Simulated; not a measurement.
Reaction (formal exchange of groups at a C–C bond): `CC(C)(C)CO` + `[OH][GaH][F]` → `O[CH2][Ga]([OH])[F]` + `CC(C)C`

Calculated with an electronic-structure code (gas phase, PBE0-D4/def2-TZVP geometries, no zero-point term in ΔE). CCSD(T)/CBS is the MP2 limit (def2-TZVPP, def2-QZVPP) plus CCSD(T) − MP2 in def2-TZVPP, frozen cores. Functionals use def2-TZVPP. B3LYP here is the variant with VWN-RPA as its local correlation; programs differ in this. For Ga outer-core shells are correlated without core-valence functions, which leaves a few kJ/mol of doubt a bond. Scalar relativity is left out up to krypton. One conformer a species, not always the lowest.

`CC(C)(C)CO`:

Cartesian coordinates in Å:
```
C -0.309 0.521 1.445
C -0.148 -0.051 0.041
C -1.127 -1.200 -0.171
C -0.405 1.038 -0.997
C 1.267 -0.609 -0.130
O 2.295 0.341 0.044
H -0.184 -0.259 2.201
H 0.437 1.295 1.636
H -1.302 0.959 1.575
H -1.039 -1.618 -1.178
H -2.158 -0.859 -0.041
H -0.950 -2.006 0.546
H -0.254 0.661 -2.013
H 0.251 1.900 -0.846
H -1.433 1.404 -0.927
H 1.346 -1.093 -1.115
H 1.444 -1.379 0.626
H 2.270 0.953 -0.695
```

`[OH][GaH][F]`:

Z-matrix (Å, degrees):
```
Ga
O 1 1.771
F 1 1.746 2 111.1
H 1 1.545 2 128.8 3 180.0
H 2 0.959 1 114.5 3 -180.0
```

`O[CH2][Ga]([OH])[F]`:

Z-matrix (Å, degrees):
```
C
Ga 1 1.977
O 1 1.411 2 110.3
H 1 1.092 2 110.5 3 -118.8
H 1 1.099 2 109.4 3 123.9
F 2 1.764 1 109.8 3 -26.7
O 2 1.772 1 138.8 3 154.2
H 3 0.962 1 109.3 2 43.2
H 7 0.959 2 114.8 1 -2.1
```

`CC(C)C`:

Z-matrix (Å, degrees):
```
C
C 1 1.522
H 1 1.093 2 111.4
H 1 1.093 2 111.4 3 120.6
H 1 1.095 2 110.6 3 -119.7
C 2 1.522 1 111.0 3 -178.3
C 2 1.522 1 111.0 3 57.8
H 2 1.098 1 107.9 3 -60.2
H 6 1.093 2 111.4 1 178.4
H 6 1.095 2 110.6 1 -61.9
H 6 1.093 2 111.4 1 57.8
H 7 1.093 2 111.4 1 -178.3
H 7 1.095 2 110.6 1 62.0
H 7 1.093 2 111.4 1 -57.7
```

(1) Is it downhill or uphill in electronic energy at CCSD(T)/CBS, and by how much? (An estimate is asked.)

(2) What do these levels give: PBE0-D4, ωB97X-V, PBE, B3LYP, MP2/def2-TZVPP, SCS-MP2/def2-QZVPP? (An estimate is asked.)

Largest T1 diagnostic among the species: 0.015.

## Answers

(1) The program gave: Uphill: ΔE = +3.7 kJ/mol.

(2) The program gave: PBE0-D4 -0.1, ωB97X-V 6.3, PBE -12.0, B3LYP -12.4, MP2/def2-TZVPP 9.4, SCS-MP2/def2-QZVPP 5.6 kJ/mol.

In def2-TZVPP, CCSD(T) changes the Hartree–Fock value by +4.9 kJ/mol (the triples alone add +1.1 kJ/mol) and MP2 changes it by +6.4 kJ/mol. From PBE to PBE0 (25 % exact exchange), in def2-TZVPP and without D4, ΔE moves by +7.1 kJ/mol. The D4 term adds +8.4 kJ/mol with B3LYP and +4.8 kJ/mol with PBE0; it sums over pairs of atoms, weighted by their polarisabilities, and B3LYP, whose exchange is more repulsive, gets the larger term.

Wall-clock times of runs on species here (5 to 18 atoms): PBE0-D4/def2-TZVPP single point (4 runs), 1.4 to 2.8 s each on 2 to 4 threads, plus one NVIDIA H100 GPU for one of the runs; MP2/def2-QZVPP single point (4 runs), 4.8 to 18 s each on 2 to 4 threads, plus one NVIDIA H100 GPU for one of the runs; PBE0-D4/def2-TZVP relaxation (4 runs), 7 to 27 s each on 2 to 4 threads, plus one NVIDIA H100 GPU for one of the runs; PBE0-D4/def2-TZVP vibrational analysis (2 runs), 46 to 83 s each on 2 to 4 threads. They ran on various AMD EPYC, Arm Neoverse and Intel Xeon processors (where recorded). Some hosts and some GPUs were shared with other jobs. The program was a development build.
